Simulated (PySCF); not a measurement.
**Rf⁶⁴⁺ (rutherfordium, charge +64) across methods**

[Kr] 4d4, high-spin 5D determinant. Calculation: PySCF 2.14, in an uncontracted even-tempered set (17 s from 11 bohr⁻², ratio 2.5; 11 p from 14 bohr⁻², ratio 2.5; 8 d from 14 bohr⁻², ratio 2.5; 4 f from 59 bohr⁻², ratio 2.7; 3 g from 88 bohr⁻², ratio 2.7); the non-relativistic Hamiltonian (point nucleus).

| method | E (hartree) | mean ε 4p α (eV) | mean ε 4p β (eV) | mean ε 4d α (eV) | Σ⟨r²⟩ (bohr²) | ⟨S²⟩ |
| --- | --- | --- | --- | --- | --- | --- |
| B3LYP | -30929.38 | -4618.4 | -4597.8 | -4362.9 | 1.433 | 6.000 |
| r2SCAN | -30929.20 | -4613.6 | -4592.7 | -4356.5 | 1.434 | 6.000 |
| PBE0 | -30928.82 | -4621.8 | -4599.9 | -4365.2 | 1.433 | 6.000 |
| LDA | -30916.10 | -4604.3 | -4589.6 | -4353.0 | 1.433 | 6.000 |
| TPSSh | -30928.68 | -4614.0 | -4594.5 | -4358.6 | 1.433 | 6.000 |
| PBE | -30928.51 | -4605.7 | -4589.6 | -4353.7 | 1.433 | 6.000 |

(1) Estimate the same row for UHF.

A non-relativistic calculation at this Z misses sizeable relativistic shifts. Spin-orbit coupling is strong in this species (close to jj coupling), so the high-spin LS determinant is a model state, not a physical level.

## Answers

(1) E (hartree) = -30927.37695; mean ε 4p α (eV) = -4668.3; mean ε 4p β (eV) = -4628.1; mean ε 4d α (eV) = -4397.7; Σ⟨r²⟩ (bohr²) = 1.434; ⟨S²⟩ = 6.000.
